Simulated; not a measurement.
Ce(fmdH)3 (C₃H₉CeN₆): single points at one geometry.

```yaml
crystal:
  periodic: [false, false, false]
  atoms:
    - {symbol: Ce, position_ang: [-0.003495, 0.000316, 0.008015]}
    - {symbol: N, position_ang: [0.794124, -0.364473, 2.332454]}
    - {symbol: C, position_ang: [2.035561, -0.003939, 2.035121]}
    - {symbol: N, position_ang: [2.326718, 0.353959, 0.791320]}
    - {symbol: H, position_ang: [0.666883, -0.623141, 3.306187]}
    - {symbol: H, position_ang: [2.824036, -0.003758, 2.819991]}
    - {symbol: H, position_ang: [3.299139, 0.613204, 0.657976]}
    - {symbol: N, position_ang: [-2.331818, 0.792366, 0.360696]}
    - {symbol: C, position_ang: [-2.037423, 2.032644, -0.006603]}
    - {symbol: N, position_ang: [-0.790848, 2.328164, -0.350962]}
    - {symbol: H, position_ang: [-3.308669, 0.660473, 0.604326]}
    - {symbol: H, position_ang: [-2.827392, 2.815636, -0.027083]}
    - {symbol: H, position_ang: [-0.661231, 3.298458, -0.620261]}
    - {symbol: N, position_ang: [-0.362934, -2.324950, -0.789841]}
    - {symbol: C, position_ang: [0.002809, -2.027917, -2.029858]}
    - {symbol: N, position_ang: [0.355865, -0.782651, -2.320983]}
    - {symbol: H, position_ang: [-0.616090, -3.299981, -0.661908]}
    - {symbol: H, position_ang: [0.012972, -2.814187, -2.816822]}
    - {symbol: H, position_ang: [0.621821, -0.650212, -3.291755]}
basis:
  gaussian: {orbitals: def2-SVP, initial_orbitals: start.molden}
magnetization: {spin_polarized: true, initial_magnetization: 1}
hamiltonian: {xc: pbe0, dispersion: d4}
scf: {omitted_lower_state_checks: [starts]}
output: {orbitals: {seedname: orbitals}}
```

The file start.molden holds the orbitals of an earlier run on this structure, at another level or in another basis.

```sh
$ dft run in.yaml --threads 4 --pin off --events-out ev --progress --plain --max-ram 6963MiB
```

Output, abridged:

```
Functional definition: PBE0
2432 factors; integrals over basis functions are off by at most 1.3e-3 eV
mean field evaluation 1: about -25104.3441 eV, gradient 1.2e1 eV
mean field evaluation 2: about -25104.6621 eV, gradient 3.3e-1 eV
mean field evaluation 4: about -25105.1586 eV, gradient 4.4e-3 eV
mean field evaluation 8: about -25105.1587 eV, gradient 7.5e-5 eV
mean field -25105.15865665 eV, -922.5975637440 hartree, gradient 9.1e-6 eV, S^2 0.751103; 0 other end points of the search recorded, 0 dependent functions left out
reference -25105.15871904 eV, -922.5975660368 hartree; 50, 49 occupied and 199, 200 virtual orbitals, 2432 factors
Total energy: -25105.59194975 eV, -922.6134869719 hartree
Checks for a lower state left out: starts
```

Hardware: 4 threads of Arm Neoverse V1 on a shared host. Wall time 73 s, peak host memory 1.5 GiB.

First input, but with `gaussian: {orbitals: def2-TZVP, initial_orbitals: start.molden}`, `hamiltonian: {xc: {name: B97M-V}}` (abridged; 5.9 min):

```
Functional definition: B97M-V
mean field -25130.16096905 eV, -923.5163817775 hartree, gradient 4.0e-6 eV, S^2 0.753683
Total energy: -25130.16107497 eV, -923.5163856703 hartree
Checks for a lower state left out: starts
```

Geometry: r2SCAN-D4/def2-SVP.

In the def2 sets Ce takes a core potential; there is no spin–orbit coupling. With an open 4f shell the SCF may have ended on a state above the lowest.
